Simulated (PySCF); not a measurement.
## In(NCMe)F3, C2H3F3InN: shieldings with and without spin–orbit coupling

Bonds: In1-N2 2.307 Å, In1-F8 1.952 Å, In1-F9 1.952 Å, In1-F10 1.952 Å, N2-C3 1.151 Å, C3-C4 1.445 Å. C4 carries H5, H6, H7.

Method: GIAO shieldings at PBE0/pcSseg-1 (x2c-TZVPall-2c with s functions decontracted on In), gas phase, Gaussian nuclear model, structure from PBE0-D3(BJ)/def2-SVP; PySCF 2.14 with density-fitted X2C routines.

Equivalent atoms are averaged.

Isotropic shieldings, scalar-relativistic X2C:
| atoms | σ (ppm) |
| --- | --- |
| In1 | 3542 |
| F8/F9/F10 | 395.2 |
| N2 | 26.7 |
| C3 | 61.7 |
| C4 | 183.2 |
| H5/H6/H7 | 29.00 |

(1) Give the shieldings of the two-component calculation and the changes.

(2) How much does spin–orbit coupling lower the total energy, and what happens to the HOMO–LUMO gap?

Results:

(1) 
| atoms | place against the nearest atom past Zn | spin change | σ, full (ppm) |
| --- | --- | --- | --- |
| In1 | itself | +828 | 4370 |
| F8/F9/F10 | bonded | +1.3 | 396.4 |
| N2 | bonded | -2.1 | 24.7 |
| C3 | 2 bonds away | -0.1 | 61.6 |
| C4 | 3 bonds away | +0.5 | 183.7 |
| H5/H6/H7 | 4 bonds away | +0.02 | 29.02 |

Spin change: spin–orbit X2C less spin-free X2C; at a heavy nucleus it also holds the spin-dependent field terms, which shield all compounds of the element alike (a few ppm at F already). Among H and C the largest spin change is at C4 (3 bonds away): shielded by 0.5 ppm, so its chemical shift falls against a spin-free estimate.

(2) With screened-nuclear spin–orbit coupling the energy falls by 19.7 eV, nearly all of it in the cores of the heavy atoms; the gap stays at 8.31 eV.

Cost: of two timed runs behind this (inputs of 10 atoms), the shorter took 59 s of wall time and the longer 3.1 min, on one thread of Arm Neoverse V1. The hosts were shared with other jobs, which can slow a run.
